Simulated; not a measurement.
Values are calculated unless marked as measured or tabulated.
Minus the highest occupied eigenvalue as an estimate of the ionisation energy, Cf40+ to Cf59+. The LB94 potential has the -1/r tail that LDA and GGA lack but no energy functional. Level of theory: Dirac Kohn-Sham, LB94 model potential, spin-unpolarised, spherical densities, finite nucleus; open shells fill j = l - 1/2 first; Fermi nuclear charge, rms radius 5.84 fm (estimated from 0.836 A^(1/3) + 0.57 fm) (a radial shooting solver on a logarithmic mesh with Libxc functionals).

species   configuration   HOMO  -e(HOMO) (eV)  <r> (bohr)  IE, NIST (eV)    kind
Cf40+    [Kr] 4d10 4f12  4f7/2         1881.1       0.299           1790  theory
Cf41+    [Kr] 4d10 4f11  4f7/2         1955.1       0.296           1880  theory
Cf42+    [Kr] 4d10 4f10  4f7/2         2030.1       0.293           1960  theory
Cf43+     [Kr] 4d10 4f9  4f7/2         2106.2       0.291           2050  theory
Cf44+     [Kr] 4d10 4f8  4f7/2         2183.4       0.288           2130  theory
Cf45+     [Kr] 4d10 4f7  4f7/2         2261.5       0.285           2220  theory
Cf46+     [Kr] 4d10 4f6  4f5/2         2362.2       0.279           2320  theory
Cf47+     [Kr] 4d10 4f5  4f5/2         2443.4       0.276           2410  theory
Cf48+     [Kr] 4d10 4f4  4f5/2         2525.5       0.274           2490  theory
Cf49+     [Kr] 4d10 4f3  4f5/2         2608.8       0.272           2580  theory
Cf50+     [Kr] 4d10 4f2  4f5/2         2693.0       0.270           2670  theory
Cf51+     [Kr] 4d10 4f1  4f5/2         2778.3       0.267           2750  theory
Cf52+         [Kr] 4d10  4d5/2         3181.6       0.294           3186  theory
Cf53+          [Kr] 4d9  4d5/2         3260.3       0.293           3261  theory
Cf54+          [Kr] 4d8  4d5/2         3339.6       0.291           3340  theory
Cf55+          [Kr] 4d7  4d5/2         3419.5       0.289           3424  theory
Cf56+          [Kr] 4d6  4d5/2         3500.1       0.288           3503  theory
Cf57+          [Kr] 4d5  4d5/2         3581.3       0.286           3581  theory
Cf58+          [Kr] 4d4  4d3/2         3746.7       0.277           3747  theory
Cf59+          [Kr] 4d3  4d3/2         3831.2       0.276           3828  theory

Reference values: NIST Atomic Spectra Database (exp. = measured, semi-emp. = semi-empirical, theory = theoretical value adopted there). Spin polarisation and multiplet splitting are left out.

Beside tabulated values, note that spin-unpolarised runs miss the spin-polarisation part of the exchange energy of open shells.

Run times: 20 timed runs behind this needed 0.13 to 0.17 s of wall time each (median 0.15 s), on one thread (processor not recorded).
